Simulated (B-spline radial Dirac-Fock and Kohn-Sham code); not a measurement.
Core and valence levels of Cm⁵⁸⁺

System: curium as Cm⁵⁸⁺, configuration [Kr] 4d2; nuclear rms radius 5.8153 fm (A = 247).

The computed values come from a radial atomic solver: relaxed Dirac-Fock hole states (ΔSCF) with Breit and QED corrections and a finite nucleus. Correlation energy is missing from these numbers. Energies are counted from the vacuum level.

All terms are in eV, carry their sign (relaxation lowers the binding energy) and add up to the binding energy; ⟨r⟩ is the mean radius of the orbital in the initial state.

```tsv
subshell	−ε (Koopmans)	relaxation	Breit	QED	binding energy	⟨r⟩ (bohr)
K	132510.6	-69.29	-560.95	-298.53	131581.8	0.013
L1	28019.8	-27.50	-72.79	-50.92	27868.6	0.053
L2	27152.2	-33.20	-118.51	-5.11	26995.3	0.043
L3	22400.9	-26.79	-61.78	-6.93	22305.4	0.053
M1	9584.9	-6.77	-16.13	-12.32	9549.7	0.136
M2	9199.7	-7.84	-25.98	-1.64	9164.2	0.127
M3	8046.3	-6.06	-13.15	-2.00	8025.1	0.145
M4	7459.5	-8.18	-11.65	0.78	7440.5	0.125
M5	7231.2	-7.47	-7.99	0.23	7216.0	0.130
N1	4496.0	-0.98	-5.31	-4.03	4485.7	0.275
N2	4312.1	-1.13	-8.31	-0.52	4302.1	0.270
N3	3929.5	-0.87	-4.16	-0.67	3923.8	0.296
N4,5	3635.0	-0.96	-2.74	0.13	3631.5	0.290
```

For the deepest level, K (1s), the Breit terms make up -0.426 % of the binding energy, QED -0.227 % and orbital relaxation -0.053 %.

Spin-orbit splittings: 2p 4690.0 eV, 3p 1139.1 eV, 3d 224.5 eV, 4p 378.3 eV.

Going to the tabulated ground configuration of the next ion removes an electron from N4,5 (4d), computed at 3631.5 eV. NIST lists 3679 ± 6 eV as the ionisation energy of this species (theoretical), +47.54 eV from the computed value. Where a p, d or f shell is open in either ion the computed value averages over both j values and all terms, while the table refers to the lowest levels; that difference holds spin-orbit splitting (largest in heavy or highly charged ions), term energies where several electrons share open shells, and correlation, and it can reach 10 % or more.
